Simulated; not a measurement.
CH4BN, SMILES `B[C]N` (charge 0, multiplicity 1).

Cartesian coordinates (Å):
```xyz
7

B      1.3214     0.1765     0.3269
C     -0.0602    -0.0077     0.2319
N     -1.3187    -0.1762     0.1451
H      1.7520     1.2929     0.3316
H      2.0247    -0.7887     0.4006
H     -1.7976    -0.2735    -0.7455
H     -1.9215    -0.2233     0.9615
```
Charge 0, spin multiplicity 1.

Frozen-core energies in 6-31g from the program at a geometry from PBE0-D3(BJ)/def2-TZVP; the HF reference has <S^2> = 0.00 and the T1 diagnostic is 0.023.

```json
[
 {"level": "HF", "energy (Ha)": "-119.21648"},
 {"level": "MP2", "energy (Ha)": "-119.45672"},
 {"level": "CCSD", "energy (Ha)": "-119.48914"}
]
```

Estimate the energies of CCSD(T), CCSDT, CCSDT(Q) and CCSDTQ, and give each level's difference from CCSDTQ.


```tsv
level	energy (Ha)	difference from CCSDTQ (mHa)
MP2	-119.45672	41.75
CCSD	-119.48914	9.33
CCSD(T)	-119.49711	1.36
CCSDT	-119.49795	0.52
CCSDT(Q)	-119.49854	-0.06
CCSDTQ	-119.49847	0.00
```
